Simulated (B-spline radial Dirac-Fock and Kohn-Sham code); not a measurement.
Level of theory: a relativistic independent-particle model: LDA orbitals of the hole state, radiative multipoles to third order, Auger rates from the Coulomb interaction with a continuum orbital, Dirac-Fock energies; a radial B-spline solver. Free neutral atoms.

**Question.** Order these holes by fluorescence yield, smallest first.
A. Fl L2 (2p1/2)
B. Hf L3 (2p3/2)
C. Pm M4 (3d3/2)
D. Ir L2 (2p1/2)
E. Ds M4 (3d3/2)

**Answer.** C (0.00362), E (0.0926), B (0.240), D (0.323), A (0.628).

Values without a named source are computed, but for edge energies of neutral atoms, which are taken from tables.
